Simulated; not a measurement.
Neutral lawrencium inside a hard spherical wall (all orbitals vanish at R), configuration held at [Rn] 5f14 7s2 7p1 and not refilled when levels cross. Method: scalar-relativistic Kohn-Sham, LDA (Slater exchange, VWN5 correlation), spin-polarised, spherical densities, finite nucleus; open shells are filled with parallel spins first (spin-orbit coupling, left out, can overturn this in heavy ions); Fermi nuclear charge, rms radius 5.95 fm (estimated from 0.836 A^(1/3) + 0.57 fm); computed with a radial shooting solver on a logarithmic mesh with Libxc functionals. Eigenvalues in eV for spin up, with the zero of energy where the potential of the charges vanishes at infinity; a dash marks a level that is unbound or too diffuse for the functional's potential to be trusted. A positive occupied level is held by the wall or, in an anion where self-interaction has pushed it up, behind a barrier. The pressure on the wall is -dE/dV.

R (bohr) = free: E (hartree) -37474.2223; kinetic (hartree) 46563.810; e(6p) -32.639; e(5f) -14.498; e(7s) -6.889; e(6d, empty) -3.294; e(7p) -2.150; e(6f, empty) -; pressure (GPa) 0
R (bohr) = 15: E (hartree) -37474.2221; kinetic (hartree) 46563.811; e(6p) -32.623; e(5f) -14.482; e(7s) -6.876; e(6d, empty) -3.280; e(7p) -2.137; e(6f, empty) 1.709; pressure (GPa) 0.00100
R (bohr) = 12: E (hartree) -37474.2210; kinetic (hartree) 46563.819; e(6p) -32.538; e(5f) -14.396; e(7s) -6.811; e(6d, empty) -3.208; e(7p) -2.059; e(6f, empty) 2.550; pressure (GPa) 0.0148
R (bohr) = 10: E (hartree) -37474.2168; kinetic (hartree) 46563.843; e(6p) -32.336; e(5f) -14.191; e(7s) -6.664; e(6d, empty) -3.038; e(7p) -1.843; e(6f, empty) 3.665; pressure (GPa) 0.0959
R (bohr) = 8: E (hartree) -37474.1965; kinetic (hartree) 46563.951; e(6p) -31.754; e(5f) -13.598; e(7s) -6.240; e(6d, empty) -2.540; e(7p) -1.092; e(6f, empty) 5.898; pressure (GPa) 0.760
R (bohr) = 5: E (hartree) -37473.8399; kinetic (hartree) 46565.527; e(6p) -27.858; e(5f) -9.507; e(7s) -2.020; e(6d, empty) 1.425; e(7p) 6.557; e(6f, empty) 17.362; pressure (GPa) 36.4
R (bohr) = 4: E (hartree) -37473.0834; kinetic (hartree) 46568.519; e(6p) -23.912; e(5f) -5.135; e(7s) 5.082; e(6d, empty) 6.561; e(7p) 18.482; e(6f, empty) 29.509; pressure (GPa) 197
R (bohr) = 3.5: E (hartree) -37472.0914; kinetic (hartree) 46572.400; e(6p) -20.201; e(5f) -0.926; e(7s) 13.504; e(6d, empty) 11.911; e(7p) 31.659; e(6f, empty) 40.810; pressure (GPa) 541
R (bohr) = 2.5: E (hartree) -37464.1503; kinetic (hartree) 46602.775; e(6p) 1.243; e(5f) 21.627; e(7s) 69.863; e(6d, empty) 43.482; e(7p) 109.04; e(6f, empty) 96.387; pressure (GPa) 6890
R (bohr) = 1.5: E (hartree) -37377.5329; kinetic (hartree) 46898.650; e(6p) 173.41; e(5f) 143.37; e(7s) 477.51; e(6d, empty) 271.77; e(7p) 589.03; e(6f, empty) 390.19; pressure (GPa) 287000

Timing: 10 timed runs behind this took 0.4 to 0.51 s of wall time each (median 0.45 s), on one thread (processor not recorded).
